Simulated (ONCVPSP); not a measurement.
# Building the ONCV potential for Am (PBE, scalar-relativistic).

americium, optimised norm-conserving Vanderbilt (ONCV), made with ONCVPSP 4.0.1 (PBE, scalar-relativistic). Core [Xe] 4f14 5d10, reference 5f7 6s2 6p6 7s2. Waves: 6s+7s: rc 2.65 bohr, ncon 3, nbas 6, qcut 6 1/bohr, 2 projectors; 6p: rc 1.85 bohr, ncon 3, nbas 7, qcut 5 1/bohr, 2 projectors, debl 3.4 Ha; d scattering state at 0.26 Ha: rc 2.15 bohr, ncon 4, nbas 8, qcut 5.2 1/bohr, 1 projector; 5f: rc 1.20 bohr, ncon 4, nbas 7, qcut 10.2 1/bohr, 2 projectors, debl 1.5 Ha. Local part: polynomial inside 0.95 bohr (lpopt 3, dvloc0 0 Ha). Core correction: Teter function, fcfact 4.1, rcfact 1.5.

In the d channel the program set the typed energies aside and used 0.050 Ha.

Results:

- Cutoffs needed: 78 Ha and 136 Ha (the cutoffs (Ha) at which the residual kinetic energy of the hardest occupied pseudo-wave falls to 1 and 0.1 mHa per electron)
- Ghost test: ghosts flagged at negative energy: s at -237.6 eV, p at -33.8 eV, d at -35.5 eV; GHOST(+) flags only above 600 eV; a true bound ghost makes a file unfit for plane-wave use
- Configuration tests: 1 of 4 tests not solved or not reliable
- rms error of d²Exc/dni dnj: 5.07 mHa without and 2.02 mHa with the model core

Generation and tests took about 4.4 s on one core of a shared server CPU.
